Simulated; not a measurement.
Values are calculated unless marked as measured or tabulated.
Task: All-electron atom: Ra II in [Rn] 7s1 (the NIST ground configuration). Level of theory: non-relativistic Kohn-Sham, PBE, spin-polarised, spherical densities, point nucleus; open shells are filled with parallel spins first (spin-orbit coupling, left out, can overturn this in heavy ions); relativity is left out, which matters for an element this heavy (a radial shooting solver on a logarithmic mesh with Libxc functionals). Some entries of the table are withheld. Estimate them.

| orbital | occ. | eigenvalue (hartree) | r(max) (bohr) |
|---|---|---|---|
| 1s up | 1 | -3365.037 | 0.01141 |
| 1s down | 1 | -3365.037 | 0.01141 |
| 2s up | 1 | -577.5728 | 0.06183 |
| 2s down | 1 | -577.5727 | 0.06183 |
| 2p up | 3 | -557.8299 | 0.04788 |
| 2p down | 3 | -557.8298 | 0.04788 |
| 3s up | 1 | -142.8869 | 0.1676 |
| 3s down | 1 | -142.8868 | 0.1676 |
| 3p up | 3 | -133.3357 | 0.1572 |
| 3p down | 3 | -133.3356 | 0.1572 |
| 3d up | 5 | -115.4999 | 0.1228 |
| 3d down | 5 | -115.4998 | 0.1228 |
| 4s up | 1 | -34.76728 | 0.3681 |
| 4s down | 1 | -34.76709 | 0.3681 |
| 4p up | 3 | -30.44259 | 0.3653 |
| 4p down | 3 | -30.44240 | 0.3653 |
| 4d up | 5 | -22.40852 | 0.3539 |
| 4d down | 5 | -22.40832 | 0.3539 |
| 4f up | 7 | -11.36304 | 0.3044 |
| 4f down | 7 | -11.36284 | 0.3044 |
| 5s up | 1 | -7.33903 | 0.7725 |
| 5s down | 1 | -7.33856 | 0.7725 |
| 5p up | 3 | -5.74309 | 0.8013 |
| 5p down | 3 | -5.74256 | 0.8013 |
| 5d up | 5 | -3.01084 | 0.8782 |
| 5d down | 5 | -3.01004 | 0.8781 |
| 6s up | 1 | -1.23741 | 1.707 |
| 6s down | 1 | -1.23453 | 1.707 |
| 6p up | 3 | -0.82209 | 1.895 |
| 6p down | 3 | -0.81767 | 1.893 |
| 7s up | 1 | -0.26538 | (1) |

Result: 
(1) 7s up r(max) (bohr): 4.272

The calculation behind this took 0.3 s (wall time) on one thread (processor not recorded).
